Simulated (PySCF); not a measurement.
A species of formula C7H15P has this rotational fingerprint, computed with PBE0/pcSseg-1 in PySCF (dipole) on a GFN2-xTB geometry, gas phase:

| Property | Result |
| --- | --- |
| Rotational constants | A = 4198, B = 779.9, C = 767.5 MHz |
| Dipole components | \|μa\| = 0.37 D, \|μb\| = 0.32 D, \|μc\| = 1.16 D |
| Inertial defect | -109.95 u·Å² |
| κ | -0.99 |

Question: Which structure is it? (One computed conformer of each.)
A. `[CH3:1][CH2:2][CH2:3][CH2:4][P:5]1[CH2:6][CH2:7][CH2:8]1` with C1–C2–C3–C4 180°, C2–C3–C4–P5 61°, C3–C4–P5–C6 84°, C4–P5–C6–C7 85°, P5–C6–C7–C8 13°, C6–C7–C8–P5 -13°, C4–P5–C8–C7 -87°
B. `[CH2:1]=[P:2]([CH3:3])([CH3:4])[CH:5]1[CH2:6][CH2:7][CH2:8]1` with C1–P2–C5–C6 45°, P2–C5–C6–C7 -102°, C5–C6–C7–C8 -10°, C6–C7–C8–C5 10°, P2–C5–C8–C7 101°
C. `[CH3:1][CH:2]([CH3:3])[P:4]([CH3:5])[CH:6]1[CH2:7][CH2:8]1` with C1–C2–P4–C5 -166°, C2–P4–C6–C7 104°
D. `[CH3:1][CH2:2][P:3]([CH2:4][CH3:5])[CH:6]1[CH2:7][CH2:8]1` with C1–C2–P3–C4 176°, C2–P3–C4–C5 -176°, C2–P3–C6–C7 -165°
E. `C=C[PH](C)(C=C)CC`
F. `[CH2:1]=[CH:2][CH2:3][PH:4][CH2:5][CH:6]([CH3:7])[CH3:8]` with C1–C2–C3–P4 -116°, C2–C3–P4–C5 166°, C3–P4–C5–C6 -168°, P4–C5–C6–C7 172°

Answer: A. It is CCCCP1CCC1, a near-prolate asymmetric top, point group C1. The candidates at the same level (rigid rotor, commonest isotopes):

| SMILES | A (MHz) | B (MHz) | C (MHz) | μa (D) | μb (D) | μc (D) | Δ (u·Å²) | point group | rotor |
| --- | --- | --- | --- | --- | --- | --- | --- | --- | --- |
| CC(C)P(C)C1CC1 | 2569 | 1228 | 911.7 | 0.01 | 0.03 | 1.25 | -54.05 | C1 | asymmetric top |
| C=CCPCC(C)C | 4639 | 626.3 | 586.6 | 0.45 | 1.15 | 0.21 | -54.39 | C1 | near-prolate asymmetric top |
| CCCCP1CCC1 | 4198 | 779.9 | 767.5 | 0.37 | 0.32 | 1.16 | -109.95 | C1 | near-prolate asymmetric top |
| CCP(CC)C1CC1 | 1821 | 1485 | 895.6 | 0.00 | 0.00 | 1.24 | -53.57 | Cs | asymmetric top |
| C=P(C)(C)C1CCC1 | 2552 | 1254 | 1183 | 1.29 | 0.10 | 2.88 | -173.95 | near Cs | asymmetric top |
| C=C[PH](C)(C=C)CC | 1979 | 1314 | 1100 | 0.09 | 0.16 | 0.29 | -180.66 | C1 | asymmetric top |

`CCP(CC)C1CC1` has B 90 % too high; `C=P(C)(C)C1CCC1` has B 61 % too high; `C=CCPCC(C)C` has C 24 % too low; `C=C[PH](C)(C=C)CC` has B 68 % too high; `CC(C)P(C)C1CC1` has B 57 % too high. No structure here is proved a minimum.

Timing: 6 timed runs behind this (PBE0/pcSseg-1 NMR shielding; inputs of 23 atoms) took 38 to 72 s of wall time each (median 43 s), on one thread of various Arm Neoverse and Intel Xeon processors. The hosts were shared with other jobs.
